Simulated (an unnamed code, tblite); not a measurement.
Cost and result up the ladder for Cu(NH3)(SMe) (CH₆CuNS) (10 atoms). The state is a singlet with charge 0. Geometry: PBE0-D4/def2-SVP.

Cartesian coordinates in Å:
```
Cu -0.264 -0.815 0.107
N -2.139 -1.097 0.613
H -2.790 -0.754 -0.096
H -2.381 -0.629 1.488
H -2.344 -2.089 0.744
S 1.789 -0.605 -0.442
C 1.982 1.206 -0.577
H 1.333 1.644 -1.351
H 3.025 1.415 -0.861
H 1.787 1.724 0.375
```

The unnamed code on 4 threads of Intel Xeon Platinum 8259CL on a shared host; xTB runs through tblite. Times are rough, summed over both states, and most runs start from the orbitals of an earlier one. PBE0-D4/def2-TZVP serves as the yardstick here, not as an exact answer. The other state is a triplet.

The xTB rows come from tblite.

xTB has no spin-polarisation term.

| level | functions | vertical triplet (eV) | difference from PBE0-D4/def2-TZVP (eV) |
| --- | --- | --- | --- |
| PBE0-D4/def2-TZVP | 180 | 3.48 | 0.00 |
| GFN2-xTB | 32 | 5.12 | 1.63 |
| r2SCAN-D4/def2-TZVP | 180 | 3.30 | -0.18 |
| PBE-D4/def2-TZVP (with forces) | 180 | 3.17 | -0.31 |
| GFN1-xTB | 38 | 5.03 | 1.54 |

(1) Estimate how long each takes.

## Answers

(1) PBE-D4/def2-TZVP (with forces) 5 s; r2SCAN-D4/def2-TZVP 8.7 s; PBE0-D4/def2-TZVP 9.9 s. On shared hardware such times vary by a factor of up to 3.
